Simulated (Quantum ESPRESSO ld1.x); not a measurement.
ld1.x (Quantum ESPRESSO 7.5) input

```
 &input
    atom='Pb',
    iswitch=1,
    rel=1,
    lsd=1,
    dft='PW',
    config='[Kr] 4d10 4f14 5s2 5p5.75 5d6 6s0.25',
    verbosity='high',
    prefix='ld1',
    max_out_wfc=37,
    file_charge='ld1.rho',
 /
```

Command: `OMP_NUM_THREADS=1 ld1.x < ld1.in > ld1.out`

Standard output:

```
     Program LD1 v.7.5 starts

     --------------------------- All-electron run ----------------------------

     scalar relativistic calculation

     atomic number is 82.00
     dft =PW   lsd =1 sic =0 latt =0  beta=0.20 tr2=1.0E-14
     Exchange-correlation= PW
                           (   1   4   0   0   0   0   0)
     mesh =2127 r(mesh) =  99.61181 a.u. xmin = -8.00 dx = 0.00800
     1 Ry =  13.60569312 eV, c = 137.03599908

     n l     nl                  e(Ry)          e(Ha)          e(eV)
     1 0     1S 1( 1.00)   -6482.298010874   -3241.149005437 -88196.1574678
     2 0     2S 1( 1.00)   -1167.178612944    -583.589306472 -15880.2740274
     2 1     2P 1( 3.00)   -1002.723591135    -501.361795568 -13642.7494682
     3 0     3S 1( 1.00)    -287.149995007    -143.574997503  -3906.8747123
     3 1     3P 1( 3.00)    -240.010929659    -120.005464830  -3265.5150551
     4 0     4S 1( 1.00)     -72.037659792     -36.018829896   -980.1222924
     4 1     4P 1( 3.00)     -56.579987578     -28.289993789   -769.8099479
     3 2     3D 1( 5.00)    -191.909977170     -95.954988585  -2611.0682566
     4 2     4D 1( 5.00)     -38.702178360     -19.351089180   -526.5699620
     4 3     4F 1( 7.00)     -18.939868100      -9.469934050   -257.6900332
     5 0     5S 1( 1.00)     -19.558250123      -9.779125062   -266.1035492
     5 1     5P 1( 3.00)     -15.113201854      -7.556600927   -205.6255865
     5 2     5D 1( 5.00)      -9.929744684      -4.964872342   -135.1010590
     6 0     6S 1( 0.25)      -7.748638369      -3.874319184   -105.4255958
     1 0     1S 2( 1.00)   -6482.292256695   -3241.146128347 -88196.0791782
     2 0     2S 2( 1.00)   -1167.138437624    -583.569218812 -15879.7274144
     2 1     2P 2( 3.00)   -1002.688173204    -501.344086602 -13642.2675827
     3 0     3S 2( 1.00)    -287.126688238    -143.563344119  -3906.5576076
     3 1     3P 2( 3.00)    -239.986321320    -119.993160660  -3265.1802416
     4 0     4S 2( 1.00)     -71.993472843     -35.996736422   -979.5210984
     4 1     4P 2( 3.00)     -56.534952223     -28.267476111   -769.1972107
     3 2     3D 2( 5.00)    -191.877214640     -95.938607320  -2610.6224997
     4 2     4D 2( 5.00)     -38.649462603     -19.324731302   -525.8527275
     4 3     4F 2( 7.00)     -18.875090409      -9.437545204   -256.8086878
     5 0     5S 2( 1.00)     -19.322347130      -9.661173565   -262.8939255
     5 1     5P 2( 2.75)     -14.845330157      -7.422665078   -201.9810064
     5 2     5D 2( 1.00)      -9.645071080      -4.822535540   -131.2278773
     6 0     6S 2( 0.00)      -7.551297401      -3.775648700   -102.7406351

     final scf error:  3.9E-15 reached in  23 iterations

     Etot =  -41704.544966 Ry,  -20852.272483 Ha, -567419.240639 eV
     Total magnetization:    4.50 Bohr mag.

     Ekin =   47146.992069 Ry,   23573.496034 Ha,  641467.505758 eV
     Encl = -103488.154417 Ry,  -51744.077209 Ha,-1408028.070869 eV
     Eh   =   15378.260069 Ry,    7689.130035 Ha,  209231.887267 eV
     Exc  =    -741.642686 Ry,    -370.821343 Ha,  -10090.562794 eV

     normalization and overlap integrals

     s(1S/1S) =  1.000000  <r> =   0.0161  <r2> =    0.0004  r(max) =   0.0098
     s(1S/2S) = -0.040810
     s(1S/3S) = -0.017901
     s(1S/4S) = -0.008918
     s(1S/5S) = -0.004181
     s(1S/6S) = -0.002107
     s(2S/2S) =  1.000000  <r> =   0.0676  <r2> =    0.0054  r(max) =   0.0571
     s(2S/3S) = -0.011575
     s(2S/4S) = -0.005492
     s(2S/5S) = -0.002548
     s(2S/6S) = -0.001281
     s(2P/2P) =  1.000000  <r> =   0.0615  <r2> =    0.0046  r(max) =   0.0475
     s(2P/3P) = -0.008986
     s(2P/4P) = -0.004044
     s(2P/5P) = -0.001778
     s(3S/3S) =  1.000000  <r> =   0.1746  <r2> =    0.0349  r(max) =   0.1616
     s(3S/4S) = -0.004023
     s(3S/5S) = -0.001800
     s(3S/6S) = -0.000898
     s(3P/3P) =  1.000000  <r> =   0.1765  <r2> =    0.0361  r(max) =   0.1616
     s(3P/4P) = -0.003362
     s(3P/5P) = -0.001427
     s(4S/4S) =  1.000000  <r> =   0.3843  <r2> =    0.1667  r(max) =   0.3625
     s(4S/5S) = -0.001279
     s(4S/6S) = -0.000624
     s(4P/4P) =  1.000000  <r> =   0.4101  <r2> =    0.1910  r(max) =   0.3834
     s(4P/5P) = -0.001030
     s(3D/3D) =  1.000000  <r> =   0.1599  <r2> =    0.0299  r(max) =   0.1312
     s(3D/4D) = -0.002463
     s(3D/5D) = -0.000908
     s(4D/4D) =  1.000000  <r> =   0.4308  <r2> =    0.2141  r(max) =   0.3896
     s(4D/5D) = -0.000721
     s(4F/4F) =  1.000000  <r> =   0.4520  <r2> =    0.2440  r(max) =   0.3483
     s(5S/5S) =  1.000000  <r> =   0.8394  <r2> =    0.7872  r(max) =   0.7814
     s(5S/6S) = -0.000380
     s(5P/5P) =  1.000000  <r> =   0.9435  <r2> =    0.9978  r(max) =   0.8740
     s(5D/5D) =  1.000000  <r> =   1.1360  <r2> =    1.4578  r(max) =   1.0174
     s(6S/6S) =  1.000000  <r> =   1.7158  <r2> =    3.2621  r(max) =   1.6442
     s(1S/1S) =  1.000000  <r> =   0.0161  <r2> =    0.0004  r(max) =   0.0098
     s(1S/2S) = -0.040810
     s(1S/3S) = -0.017901
     s(1S/4S) = -0.008917
     s(1S/5S) = -0.004208
     s(1S/6S) = -0.002068
     s(2S/2S) =  1.000000  <r> =   0.0676  <r2> =    0.0054  r(max) =   0.0571
     s(2S/3S) = -0.011575
     s(2S/4S) = -0.005491
     s(2S/5S) = -0.002564
     s(2S/6S) = -0.001257
     s(2P/2P) =  1.000000  <r> =   0.0614  <r2> =    0.0046  r(max) =   0.0475
     s(2P/3P) = -0.008986
     s(2P/4P) = -0.004044
     s(2P/5P) = -0.001788
     s(3S/3S) =  1.000000  <r> =   0.1746  <r2> =    0.0349  r(max) =   0.1616
     s(3S/4S) = -0.004023
     s(3S/5S) = -0.001811
     s(3S/6S) = -0.000882
     s(3P/3P) =  1.000000  <r> =   0.1765  <r2> =    0.0361  r(max) =   0.1616
     s(3P/4P) = -0.003362
     s(3P/5P) = -0.001435
     s(4S/4S) =  1.000000  <r> =   0.3843  <r2> =    0.1666  r(max) =   0.3625
     s(4S/5S) = -0.001286
     s(4S/6S) = -0.000612
     s(4P/4P) =  1.000000  <r> =   0.4099  <r2> =    0.1909  r(max) =   0.3834
     s(4P/5P) = -0.001036
     s(3D/3D) =  1.000000  <r> =   0.1599  <r2> =    0.0299  r(max) =   0.1312
     s(3D/4D) = -0.002463
     s(3D/5D) = -0.000909
     s(4D/4D) =  1.000000  <r> =   0.4305  <r2> =    0.2138  r(max) =   0.3896
     s(4D/5D) = -0.000721
     s(4F/4F) =  1.000000  <r> =   0.4506  <r2> =    0.2422  r(max) =   0.3483
     s(5S/5S) =  1.000000  <r> =   0.8366  <r2> =    0.7822  r(max) =   0.7814
     s(5S/6S) = -0.000375
     s(5P/5P) =  1.000000  <r> =   0.9410  <r2> =    0.9933  r(max) =   0.8670
     s(5D/5D) =  1.000000  <r> =   1.1379  <r2> =    1.4651  r(max) =   1.0174
     s(6S/6S) =  1.000000  <r> =   1.7348  <r2> =    3.3340  r(max) =   1.6575

     ------------------------ End of All-electron run ------------------------
```

Run on one thread of a shared host, so times are rough (Intel(R) Xeon(R) Processor @ 2.60GHz): 0.62 s of CPU time, 1.6 s wall, 23 iterations on 2127 mesh points.
